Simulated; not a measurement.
Values are calculated unless marked as measured or tabulated.
All-electron atom: the curium ion Cm90+ in [He] 2s2 2p2 (the NIST ground configuration). Code: a radial shooting solver on a logarithmic mesh with Libxc functionals. Model: Dirac Kohn-Sham, relativistic LDA (MacDonald-Vosko exchange, VWN5 correlation), spin-unpolarised, spherical densities, finite nucleus; open shells fill j = l - 1/2 first; Fermi nuclear charge, rms radius 5.8153 fm.

Unscreened Slater integrals over Kohn-Sham orbitals (hartree). Large and small components are both included. Empty in this configuration: 2p3/2.

integral          value
F0(2p1/2,2p1/2)  22.223
F0(2p1/2,2s1/2)  19.316
G1(2p1/2,2s1/2)  9.2899
F0(2p1/2,1s1/2)  31.344
G1(2p1/2,1s1/2)  4.8946
F0(2p1/2,2p3/2)  19.493
G2(2p1/2,2p3/2)  7.8799
F0(2s1/2,2s1/2)  17.628
F0(2s1/2,1s1/2)  26.085
G0(2s1/2,1s1/2)  3.6322
F0(2s1/2,2p3/2)  17.492
G1(2s1/2,2p3/2)  9.8665
F0(1s1/2,1s1/2)  74.974
F0(1s1/2,2p3/2)  24.118
G1(1s1/2,2p3/2)  3.8861
F0(2p3/2,2p3/2)  17.702
F2(2p3/2,2p3/2)  8.4304

Timing: the calculation behind this took 0.04 s (wall time) on one thread (processor not recorded).
